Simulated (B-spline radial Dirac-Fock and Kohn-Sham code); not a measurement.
**Form factor and incoherent scattering function of Db⁷⁸⁺**

System: Db⁷⁸⁺, 1s2 2s2 2p6 3s2 3p6 3d9 (predicted ground configuration).

Input file task.json (cfg lists n, l and occupation; rrms is the nuclear radius in fm):

```json
{"items": [{
  "Z": 105,
  "q": 78,
  "cfg": [[1, 0, 2], [2, 0, 2], [2, 1, 6], [3, 0, 2], [3, 1, 6], [3, 2, 9]],
  "A": 268,
  "rrms": 5.9599,
  "do": ["scatter"],
  "s": [0.0, 0.05, 0.1, 0.15, 0.2, 0.25, 0.3, 0.35, 0.4, 0.45, 0.5, 0.6, 0.7, 0.8, 0.9, 1.0, 1.1, 1.2, 1.4, 1.6, 1.8, 2.0, 2.5, 3.0, 3.5, 4.0, 5.0, 6.0],
  "pz": [0, 0.1, 0.14, 0.2, 0.29, 0.41, 0.59, 0.85, 1.2, 1.7, 2.5, 3.5, 5.0, 7.1, 10.0, 15.0, 21.0, 30.0, 42.0, 60.0, 86.0],
  "hv_scatter": [1000, 5000, 8047.8, 10000, 17479.3, 50000, 100000, 1000000]
}]}
```

Run with: `python xray_run.py task.json out`

Calculated with a radial atomic solver, using relativistic Hartree-Fock (Dirac-Fock) wave functions, averaged over the configuration. f₀ is the Fourier transform of the spherical electron density, S the Waller-Hartree incoherent function, and s = sin θ/λ.

```csv
s (Å⁻¹),f₀,S
0,27.000,0.000
0.05,26.995,0.005
0.1,26.979,0.019
0.15,26.952,0.042
0.2,26.915,0.074
0.25,26.868,0.115
0.3,26.810,0.166
0.35,26.742,0.225
0.4,26.663,0.293
0.45,26.575,0.369
0.5,26.477,0.454
0.6,26.251,0.649
0.7,25.987,0.876
0.8,25.688,1.131
0.9,25.354,1.415
1,24.988,1.724
1.1,24.592,2.055
1.2,24.168,2.408
1.4,23.248,3.165
1.6,22.246,3.976
1.8,21.185,4.821
2,20.084,5.683
2.5,17.288,7.825
3,14.632,9.828
3.5,12.294,11.624
4,10.361,13.203
5,7.695,15.800
6,6.224,17.816
```

f₀ starts at the number of electrons, 27, and has fallen to half at s ≈ 3.24 Å⁻¹. The sum of ⟨r²⟩ over the electrons is 0.2879 bohr².
